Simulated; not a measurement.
Bonds to the group Y in Y-Te(OH). Isolated molecules, 0 K electronic values unless said otherwise. Each species was relaxed from one start; no search for lower structures was made at this level. In the def2 sets, heavy atoms carry core potentials. Strings in code marks are SMILES.

These are PBE-D3(BJ)/def2-TZVP // B3LYP-D3(BJ)/def2-SVP in values and carry that method's errors.

```tsv
species	HOMO (eV)	adiabatic ionisation energy (no zero-point term) (eV)	HOMO–LUMO gap (eV)	vertical ionisation energy (Delta-SCF) (eV)
group removed as a radical	–	–	–	–
Y = ethyl (`CC[Te]O` (C–C–Te–O torsion 48°, C–Te–O–H torsion 90°))	-4.93	7.64	2.44	8.01
Y = vinyl (`C=C[Te]O` (C–C–Te–O torsion -3°, C–Te–O–H torsion -87°))	-5.03	7.67	2.31	7.94
Y = 2,2,2-trifluoroethyl (`FC(C[Te]O)(F)F` (H–O–Te–C torsion -81°, O–Te–C–C torsion 80°))	-5.40	8.17	2.54	8.53
```
